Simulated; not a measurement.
The numbers below are computed, except where a source is named.
Gd2+, configuration [Xe] 4f7 5d1. Level of theory: scalar-relativistic Kohn-Sham, TASK exchange with Perdew-Wang LDA correlation, spin-polarised, spherical densities, finite nucleus; open shells are filled with parallel spins first (spin-orbit coupling, left out, can overturn this in heavy ions); meta-GGA in the generalised Kohn-Sham scheme; Fermi nuclear charge, rms radius 5.1569 fm (a radial shooting solver on a logarithmic mesh with Libxc functionals).

X-ray form factor f0, the Fourier transform of the density (f0(0) = 62):

sin(theta)/lambda (1/angstrom),f0 (electrons)
0.05,61.252
0.1,59.179
0.15,56.197
0.2,52.768
0.25,49.268
0.3,45.935
0.4,40.136
0.5,35.443
0.6,31.537
0.8,25.341
1,20.960
1.25,17.482
1.5,15.209
2,11.590

Timing: the calculation behind this took 0.32 s on one thread (processor not recorded).
